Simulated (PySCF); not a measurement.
Compounds:

A. `InChI=1S/C3H10N2/c1-4-5(2)3/h4H,1-3H3`
B. `CC(=O)c1cc(F)on1`
C. `InChI=1S/C8H11Cl/c1-4-7(2)8(3)5-6-9/h4H,1-3,5-6H2`
D. `O=C1OC(=O)C1C(F)F`

Spectrum 1. $^{1}$H NMR (500 MHz, computed): δ 6.21 (m, 1H), 2.77 (s, 3H). $^{13}$C{$^{1}$H} NMR (computed): δ 196.9 (C), 184.8 (C), 167.9 (C), 87.4 (CH), 29.2 (CH3).

Spectrum 2. $^{1}$H NMR (500 MHz, computed): δ 6.47 (m, 1H), 4.20 (m, 1H). $^{13}$C{$^{1}$H} NMR (computed): δ 164.7 (C), 117.2 (CH), 67.2 (CH).

Spectrum 3. $^{1}$H NMR (500 MHz, computed): δ 6.78 (m, 1H), 5.69 (br s, 1H), 5.68 (m, 1H), 5.53 (m, 1H), 5.50 (m, 1H), 5.39 (m, 1H), 5.17 (br s, 1H), 3.41 (t, 2H), 2.69 (t, 2H). $^{13}$C{$^{1}$H} NMR (computed): δ 157.4 (C), 152.1 (C), 147.5 (CH), 124.7 (CH2), 124.2 (CH2), 123.5 (CH2), 50.7 (CH2), 49.3 (CH2).

Spectrum 4. $^{1}$H NMR (500 MHz, computed): δ 2.75 (s, 3H), 2.35 (s, 6H), 0.82 (br s, 1H). $^{13}$C{$^{1}$H} NMR (computed): δ 47.6 (CH3), 38.7 (CH3).

[PySCF: geometry: GFN2-xTB; couplings computed with B3LYP/pcJ-1 (spin–dipole term left out of most H,H and C,H couplings); PBE0/pcSseg-1 with gauge-including orbitals; non-relativistic; fast rotation and ring inversion assumed for equivalent nuclei; one computed conformer; isolated molecule]

Referencing at the same level of theory: $^{1}$H (σref 31.72) and $^{13}$C (σref 186.93) vs TMS. Multiplet labels drop J under 1 Hz and among equivalent protons, and merge close values. Unscaled 3J(H,H) run several per cent high. Splittings of carbon signals by F and P are missing where no couplings were computed. Where no couplings were computed, multiplicities follow the n + 1 count of equivalent neighbours, and m marks all less simple cases (inequivalent or close neighbours, rings, F or P nearby). Shifts are as computed. Against solution values, carbons near 30 ppm lie about +3 ppm off and those near 130 ppm about +5 ppm; carbons on Cl a further +6 ppm. Of 1211 compounds with measured shifts, 218 miss one by over three times the rms of a fit or turn the order of signals round; such compounds aren't used in these exercises. Carbons bonded to Cl come out too deshielded. OH and NH positions are gas-phase values without hydrogen bonding to other molecules.

**Question.** Match each spectrum to its structure.

**Answer.** 1–B, 2–D, 3–C, 4–A.

- Spectrum 1 (B): 5 $^{13}$C signals; δC 196.9 is a ketone carbonyl carbon; δC 184.8 is an aromatic carbon bearing fluorine.
- Spectrum 2 (D): 3 $^{13}$C signals; δC 164.7 is an anhydride carbonyl carbon; δC 117.2 is an sp3 CH bonded to 2 F.
- Spectrum 3 (C): 8 $^{13}$C signals; δC 157.4 is a fully substituted alkene carbon; δC 152.1 is a fully substituted alkene carbon.
- Spectrum 4 (A): 2 $^{13}$C signals; δC 47.6 is a methyl carbon bonded to N; δC 38.7 is a methyl carbon bonded to N.

Wall-clock times: PBE0/pcSseg-1 NMR shielding (4 runs, 11 to 20 atoms), 32 s to 1.8 min each; B3LYP/pcJ-1 indirect spin-spin coupling (15 atoms), 73 s. They ran on one thread of Intel Xeon at 2.5 GHz (where recorded). The times give a sense of scale, and aren't a controlled comparison. Some hosts were shared with other jobs, which can slow a run.
